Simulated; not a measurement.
Program: an electronic-structure code. Geometries: PBE0-D4/def2-TZVP. ΔE: electronic, gas phase. CCSD(T)/CBS is the MP2 limit (def2-TZVPP, def2-QZVPP) plus CCSD(T) − MP2 in def2-TZVPP, frozen cores. DFT in def2-TZVPP. HSE06 is defined as in plane-wave codes. For Ga, Se outer-core shells are correlated without core-valence functions, which leaves a few kJ/mol of doubt a bond. Scalar relativity is left out up to krypton. One conformer a species, not always the lowest.

Consider the formal exchange of groups at the Se–Ga bond: `C[O][GaH][SeH]` + `[NH]1[AlH][SiH2]1` → `[SeH][SiH]1[NH][AlH]1` + `C[O][GaH2]`.

(1) Is it downhill or uphill in electronic energy at CCSD(T)/CBS, and by how much? (An estimate is asked.)

(2) What do these levels give: PBE0-D4, r2SCANh-D4, HSE06-D4, ωB97X-V, PBE, PBE0, r2SCANh, r2SCAN0, CCSD/def2-SVP, CCSD/def2-TZVPP, MP2/def2-QZVPP, HF/CBS(def2)? (An estimate is asked.)

Largest T1 diagnostic among the species: 0.015.

Answers

(1) Computed: Uphill: ΔE = +7.5 kcal/mol.

(2) The program gave: PBE0-D4 6.8, r2SCANh-D4 7.2, HSE06-D4 6.8, ωB97X-V 7.3, PBE 6.4, PBE0 7.1, r2SCANh 7.3, r2SCAN0 7.6, CCSD/def2-SVP 9.9, CCSD/def2-TZVPP 8.5, MP2/def2-QZVPP 7.1, HF/CBS(def2) 9.7 kcal/mol.

From PBE to PBE0 (25 % exact exchange), in def2-TZVPP and without D4, ΔE moves by +0.7 kcal/mol. In def2-TZVPP, CCSD(T) changes the Hartree–Fock value by −2.0 kcal/mol (the triples alone add −0.4 kcal/mol) and MP2 changes it by −2.6 kcal/mol.

Wall-clock times of runs on species here (7 to 9 atoms): PBE0-D4/def2-TZVPP single point (4 runs), 2.4 to 7 s each; r2SCANh-D4/def2-TZVPP single point (4 runs), 4.2 to 9 s each; PBE0-D4/def2-TZVP relaxation (4 runs), 15 to 66 s each; PBE0-D4/def2-TZVP vibrational analysis (4 runs), 59 s to 2.7 min each. They ran on 2 to 4 threads of Arm Neoverse V1 or Arm Neoverse V2 (where recorded). Some hosts were shared, so the times are rough. The program was a development build.
